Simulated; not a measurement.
Relaxed structures of C2H4SSi, singlet (PBE0-D4/def2-TZVP; forces vanish, vibrations not checked; lower isomers may exist, and structures with a doubtful reference or unclear bonds are left out; Å). Computed with an electronic-structure code (basis: def2-TZVPP); correlated methods freeze the cores.

(1) Rank them by CCSD(T) energy, lowest first, and give each one's height above the lowest. Links in brackets join atoms within 1.22 times the sum of their covalent radii (1.1 for two metals). (To be estimated.)
A.
C₂H₄SSi (C[SiH]=C=S)
```
8
angstrom
C -0.6845 1.0223 -0.1261
Si -0.3412 -0.7960 0.2066
C 1.2975 -1.2659 -0.2283
S 2.5672 -1.8851 -0.8549
H -1.7616 1.1952 -0.1644
H -0.2549 1.6595 0.6487
H -0.2626 1.3054 -1.0918
H -0.5600 -1.2354 1.6101
```
B.
C₂H₄SSi (C=[SiH]C=S)
```
8
angstrom
C -0.5654 0.9638 -0.2895
Si 0.1519 -0.2789 0.6306
C 1.5830 -1.2837 0.0203
S 2.2850 -1.0806 -1.4211
H 1.9669 -2.0600 0.6894
H -1.4032 1.5422 0.0817
H -0.2087 1.2198 -1.2803
H -0.3235 -0.6403 1.9849
```
C.
C₂H₄SSi ([CH2][SiH][C][SH])
```
8
angstrom
C -0.7502 0.8549 0.2196
Si 0.1847 -0.5748 0.1293
C 1.8915 -0.4916 -0.4644
S 2.8366 -1.7879 -0.5797
H -1.7775 0.8803 0.5649
H -0.3253 1.8076 -0.0765
H 2.1452 -2.9225 -0.1642
H -0.3884 -1.8893 0.5334
```
D.
C₂H₄SSi ([CH3][SiH]1[C][S]1)
```
8
angstrom
C -0.5379 0.9702 -0.2504
Si 0.2322 -0.5504 0.4855
C 1.9390 -1.1724 -0.0517
S 0.7492 -2.1453 -0.7876
H -1.6175 0.8541 -0.3653
H -0.3545 1.8298 0.4000
H -0.0995 1.1780 -1.2278
H -0.3110 -0.9640 1.7973
```

No T1 diagnostic of these runs exceeds 0.023. The restricted Hartree–Fock reference is unstable towards an unrestricted one at one or more of these structures.

Answers

(1) Computed: A (0.00 kcal/mol), B (5.19 kcal/mol), D (10.65 kcal/mol), C (44.89 kcal/mol). Heights count from the lowest.

For scale, one of the runs: CCSD(T)/def2-TZVPP, 202 basis functions, launched by `dft run in.yaml --threads 2 --pin off --events-out ev --progress --plain --max-ram 4352MiB`. Time: 52 s of wall clock on 2 CPU threads of an Arm Neoverse V2; the host was shared. Peak host memory: 2.3 GiB.
